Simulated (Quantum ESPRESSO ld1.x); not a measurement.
No0.8+, 101.2 electrons, occupied as [Rn] 5f14 7s(up 1, down 0.2) (fractional occupations, a model configuration). All-electron calculation, scalar-relativistic Kohn-Sham, LDA (Slater exchange, VWN5 correlation), spin-polarised, spherical densities, point nucleus. Program: ld1.x of Quantum ESPRESSO 7.5. Some entries of the table are withheld. Estimate them.

| orbital | occ. | eigenvalue (eV) | r(max) (bohr) |
|---|---|---|---|
| 1s up | 1 | -150371 | 0.006602 |
| 1s down | 1 | -150371 | 0.006602 |
| 2s up | 1 | -29300.1 | 0.04074 |
| 2s down | 1 | -29300.1 | 0.04074 |
| 2p up | 3 | -23254.1 | 0.03614 |
| 2p down | 3 | -23254.1 | 0.03614 |
| 3s up | 1 | -7631.83 | 0.1164 |
| 3s down | 1 | -7631.83 | 0.1164 |
| 3p up | 3 | -5994.69 | 0.1222 |
| 3p down | 3 | -5994.69 | 0.1222 |
| 3d up | 5 | -4812.59 | 0.1004 |
| 3d down | 5 | -4812.59 | 0.1004 |
| 4s up | 1 | -2056.27 | 0.2581 |
| 4s down | 1 | -2056.26 | 0.2581 |
| 4p up | 3 | -1524.91 | 0.2817 |
| 4p down | 3 | -1524.90 | 0.2817 |
| 4d up | 5 | -1074.73 | 0.2841 |
| 4d down | 5 | -1074.72 | 0.2841 |
| 4f up | 7 | -624.963 | 0.2419 |
| 4f down | 7 | -624.960 | 0.2419 |
| 5s up | 1 | -479.699 | 0.5224 |
| 5s down | 1 | -479.698 | 0.5224 |
| 5p up | 3 | -307.865 | 0.5882 |
| 5p down | 3 | -307.865 | 0.5882 |
| 5d up | 5 | -152.081 | 0.6544 |
| 5d down | 5 | -152.078 | 0.6544 |
| 6s up | 1 | -69.9492 | 1.093 |
| 6s down | 1 | -69.9203 | 1.093 |
| 6p up | 3 | (1) | 1.352 |
| 6p down | 3 | (2) | 1.351 |
| 5f up | 7 | (3) | 0.7856 |
| 5f down | 7 | (4) | 0.7854 |
| 7s up | 1 | -9.1477 | 2.945 |
| 7s down | 0.2 | -8.5797 | 2.930 |

Answer. 
(1) 6p up eigenvalue (eV): -31.5056
(2) 6p down eigenvalue (eV): -31.3990
(3) 5f up eigenvalue (eV): -11.5437
(4) 5f down eigenvalue (eV): -11.5068

The run behind this took 2.2 s on one thread (processor not recorded).
